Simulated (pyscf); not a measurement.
## Group migration: •H₂C–AlH–Cl → [HAl–CH₂–Cl]•

Gas phase, doublet surface, charge 0. Bonds broken: Al1–Cl2. Bonds formed: Cl2–C3. PySCF, gas phase, ωB97X-D3(BJ)/def2-SVP geometries. Correlated levels are frozen-core, on RHF or UHF. ΔMP2 is the change of the MP2 total energy from the triple- to the quadruple-zeta basis.

Transition state (Å):

```xyz
6

Al    -1.3668    -0.9245     0.6745
Cl    -1.3256     1.3466     0.7769
C     -1.0789    -0.0803    -1.0442
H     -2.7121    -1.5651     1.2248
H     -1.8155     0.1171    -1.8417
H     -0.0883     0.3176    -1.2999
```

One imaginary mode, 1005i cm⁻¹; descent along it reached the two sides named.

```csv
bond,change,reactant side (Å),saddle,product side
Al1–Cl2,breaks,2.107,2.274,2.540
Cl2–C3,forms,3.5,2.327,1.852
```

Electronic energies relative to the reactant's lowest minimum found (kJ/mol):

| level | barrier | reaction energy | reverse barrier |
|---|---|---|---|
| ωB97X-D3(BJ)/def2-TZVP | 237.8 | +174.2 | 63.6 |
| PBE/def2-TZVP | 179.4 | +141.1 | 38.3 |
| r²SCAN/def2-TZVP | 206.4 | +167.4 | 39.0 |
| B3LYP-D3(BJ)/def2-TZVP | 208.5 | +168.7 | 39.8 |
| PBE0-D3(BJ)/def2-TZVP | 210.8 | +154.9 | 55.8 |
| M06-2X/def2-TZVP | 219.4 | +157.8 | 61.6 |
| ωB97M-D3(BJ)/def2-TZVP | 230.1 | +174.4 | 55.7 |
| HF/def2-TZVP | 267.5 | +212.2 | 55.3 |
| MP2/def2-QZVPP | 248.8 | +163.6 | 85.2 |
| CCSD/def2-TZVPP | 242.5 | +177.5 | 65.0 |
| CCSD(T)/def2-TZVPP | 230.2 | +168.8 | 61.4 |
| CCSD(T)/def2-TZVPP + ΔMP2(QZVPP) | 230.2 | +169.4 | 60.8 |

With CCSD(T)/def2-TZVPP + ΔMP2(QZVPP) energies and thermal terms (ideal gas, 1 atm, RRHO with modes under 100 cm⁻¹ raised to 100, one conformer, R ln 2 for chiral ones without a mode under 150 cm⁻¹), in kJ/mol:

```csv
T (K),ΔH‡,ΔG‡,ΔH,ΔG
298,228.4,230.8,+173.9,+174.5
600,225.5,234.5,+172.2,+175.9
900,222.9,239.5,+171.3,+177.9
1200,220.3,245.5,+170.8,+180.2
```

What is counted as broken (Al–Cl) persists as a longer contact within the product molecule. The same reactants have a lower exit, to [H₃C–Al–Cl]• (barrier +165.2 kJ/mol at ωB97M-D3(BJ)/def2-TZVP, against +230.1 kJ/mol here). [HAl–CH₂–Cl]• is closed by a dative Al–Cl contact. •H₂C–AlH–Cl lies 68.6 kJ/mol over its isomer [H₃C–Al–Cl]• (electronic energy, ωB97M-D3(BJ)/def2-TZVP). [HAl–CH₂–Cl]• lies 243.0 kJ/mol over its isomer [H₃C–Al–Cl]• (electronic energy, ωB97M-D3(BJ)/def2-TZVP). This is the saddle that the search found; another between the same sides may lie lower. The CCSD(T) − MP2 part came from the unnamed code, without density fitting, on the same reference. An open-shell T1 diagnostic exceeds 0.045.
